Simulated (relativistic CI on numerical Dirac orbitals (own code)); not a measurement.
**What each ingredient does to the levels of Rg⁷⁹⁺**

Base calculation: Dirac-Coulomb-Breit CI, orbitals from a KLI potential per configuration, model QED, unscaled Slater integrals.

Configurations in the expansion (outside the closed core [Ar] 3d10): 4s²4p², 4s²4p4d, 4s4p³, 4s²4d², 4s²4p4f, 4p⁴, 4s4p²4d, 4s²4f², 4s4p²4f, 4s²4d4f, 4p²4d², 4s4p4d², 4p²4f², 4p³4d, 4s4p4d4f, 4p³4f. Levels of other configurations are missing.

Variants: (1) P86 correlation estimate; (2) Breit term removed. Shifts of the energy above 4s²4p² ³P0, in eV, for the lowest level and the first level of each name with at least 55 % of one term (blank where a level changes its place among those of its configuration and J or its character, or is not in the variant):

```tsv
Level	Base	Δ(1)	Δ(2)
4s²4p² ³P0	0.00	0.00	0.00
4s²4p² ³P1	897.47	0.00	+8.94
4s²4p² ¹D2	904.36	0.00	+9.18
4s²4p4d ³F°2	1187.88	+0.21	+10.50
4s²4p4f ³G3	1674.51	-0.18	+14.42
4s²4p² ³P2	1808.63	0.00	+17.77
4s²4p² ¹S0	1824.54	0.00	+17.49
4s4p³ ³D°3	2010.18	+0.05	+12.21
4s4p³ ³P°0	2018.68	+0.06	+11.65
4s4p³ ¹D°2	2035.69	+0.06	+12.35
4s²4p4d ³P°0	2119.78	+0.20	+18.57
4p⁴ ³P2	2241.60	+0.10	+6.49
4s²4p4d ³F°4	2259.42	+0.21	+21.85
4s4p²4d ⁵D0	2278.83	+0.24	+12.04
4s²4p4d ³D°3	2290.08	+0.21	+21.69
4s²4p4d ¹P°1	2296.51	+0.21	+21.32
4s4p²4d ³F2	2313.10	+0.26	+13.40
4s4p²4d ³P0	2353.23	+0.26	+13.13
4s²4d² ³F2	2424.61	+0.39	+20.09
4s²4d² ³P0	2442.03	+0.39	+19.63
4s4p²4d ³G5	2457.04	+0.25	+16.38
```

At this charge energies of transitions that change n are usually good to better than 1 %, and those within a shell (Δn = 0) to a few per cent.

Ionisation energy from the two ground configurations alone: base 7438.45 eV; Breit term removed 7455.96 eV.

LS names give the leading component of a level, which can be under half, so a name can repeat, a term be missing and a line seem to break the LS rules.

Cost: 3 timed runs behind this took 0.49 to 0.65 s of wall time each, on one thread (processor not recorded).
